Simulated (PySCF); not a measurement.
Isomers of C8H14, one GFN2-xTB conformer each. Single-point energies are computed at PBE0/pcSseg-1 (PySCF, gas phase, no added dispersion term), electronic only.

```tsv
SMILES	GFN2-xTB relative energy (kJ/mol)
C=C=C(C)CCCC	158.2
C=C1CCC[C@H](C)C1	0.0
C#CCC[C@H](C)CC	162.0
```

Conformers: `[CH2:1]=[C:2]=[C:3]([CH3:4])[CH2:5][CH2:6][CH2:7][CH3:8]` with C2–C3–C5–C6 -96°, C3–C5–C6–C7 180°, C5–C6–C7–C8 180°; `[CH2:1]=[C:2]1[CH2:3][CH2:4][CH2:5][C@H:6]([CH3:7])[CH2:8]1` with C1–C2–C3–C4 122°, C2–C3–C4–C5 56°, C3–C4–C5–C6 -58°, C4–C5–C6–C7 180°; `[CH:1]#[C:2][CH2:3][CH2:4][C@H:5]([CH3:6])[CH2:7][CH3:8]` with C2–C3–C4–C5 -58°, C3–C4–C5–C6 -66°, C4–C5–C7–C8 -171°.

Problem. What does PBE0/pcSseg-1 give for the same structures?

Solution. 
```
           SMILES  PBE0/pcSseg-1 E (Eh)  PBE0/pcSseg-1 (kJ/mol)  GFN2-xTB (kJ/mol)  point group
C=C1CCC[C@H](C)C1            -312.84950                     0.0                0.0           C1
     C=C=C(C)CCCC            -312.79614                   140.1              158.2           C1
  C#CCC[C@H](C)CC            -312.78592                   166.9              162.0           C1
```

Both levels put the same isomer lowest; measured from each level's own lowest isomer, the values differ by up to 18.1 kJ/mol (C=C=C(C)CCCC: 158.2 against 140.1). As drawn, the lowest has a C=C bond outside aromatic rings, which the highest lacks; the highest has a C≡C bond, which the lowest lacks.

Problem. Which frontier levels, dipoles and rotational constants go with these structures?

Solution. 
```json
{"SMILES": "C=C1CCC[C@H](C)C1", "HOMO (eV, PBE0/pcSseg-1)": "-6.99", "LUMO (eV)": "0.58", "dipole (D)": "0.60", "A, B, C (MHz)": "3077, 1748, 1232"}
{"SMILES": "C=C=C(C)CCCC", "HOMO (eV, PBE0/pcSseg-1)": "-6.82", "LUMO (eV)": "0.69", "dipole (D)": "0.65", "A, B, C (MHz)": "3672, 860.6, 762.6"}
{"SMILES": "C#CCC[C@H](C)CC", "HOMO (eV, PBE0/pcSseg-1)": "-7.66", "LUMO (eV)": "1.15", "dipole (D)": "0.66", "A, B, C (MHz)": "3307, 1047, 974.1"}
```

Time and hardware: 3 timed runs behind this (PBE0/pcSseg-1 NMR shielding; inputs of 22 atoms) took 33 to 36 s of wall time each, on one thread of Arm Neoverse V1 (where recorded). Some hosts were shared, so the times are rough.
